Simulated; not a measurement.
Consider the ligand exchange at the Al–O bond: `[AlH2][O]C[SiH2]S` + `BS` → `B[S][AlH2]` + `OC[SiH2]S`.

Calculated with an electronic-structure code (gas phase, PBE0-D4/def2-TZVP geometries, no zero-point term in ΔE). CCSD(T)/CBS adds triple-zeta CCSD(T) − MP2 to the extrapolated MP2 energy (def2 sets, frozen cores). This one scheme is used for every species. DFT in def2-TZVPP. B3LYP here is the variant with VWN-RPA as its local correlation; programs differ in this. Each species was taken in one conformer, which may not be the lowest.

| level | ΔE (kJ/mol) | difference from CCSD(T)/CBS |
| --- | --- | --- |
| r2SCAN-D4 | 39.2 | 4.4 |
| B3LYP-D4 | 45.0 | 10.2 |
| r2SCAN0-D4 | 35.1 | 0.3 |
| revPBE | 31.5 | -3.3 |
| r2SCAN0 | 34.2 | -0.6 |
| LC-ωPBE | 34.4 | -0.4 |
| MP2/def2-SVP | 45.0 | 10.2 |
| CCSD(T)/def2-SVP | 47.1 | 12.3 |
| SCS-MP2/def2-TZVPP | 40.2 | 5.4 |
| MP2/CBS(def2) | 33.2 | -1.6 |
| CCSD(T)/CBS | 34.8 | 0 |

Largest T1 diagnostic among the species: 0.015.

Leaving LDA and LC-ωPBE aside and taking each functional with its dispersion term where it has one, the values, not all of them listed here, spread over 18.9 kJ/mol, from HSE06-D4 to BLYP-D4. LDA lies +5.4 kJ/mol from PBE without D4. At CCSD(T), def2-SVP lies +12.3 kJ/mol from the extrapolated value and def2-TZVPP +3.8 kJ/mol. From r2SCAN to r2SCAN0 (25 % exact exchange), in def2-TZVPP and without D4, ΔE moves by −4.2 kJ/mol.

CCSD(T)/CBS has its own doubt, a few kJ/mol and more with outer-core shells, so smaller differences from it don't rank the levels.

Wall-clock times of runs on species here (5 to 12 atoms): CCSD(T)/def2-SVP single point (4 runs), 0.3 to 4.3 s each; PBE0-D4/def2-TZVPP single point (4 runs), 0.55 to 3.4 s each; r2SCAN-D4/def2-TZVPP single point (4 runs), 1.2 to 5.5 s each; PBE0-D4/def2-TZVP vibrational analysis (4 runs), 8 s to 2.7 min each. They ran on 2 to 4 threads of various AMD EPYC and Arm Neoverse processors (where recorded). Some hosts were shared, so the times are rough. The program was a development build.
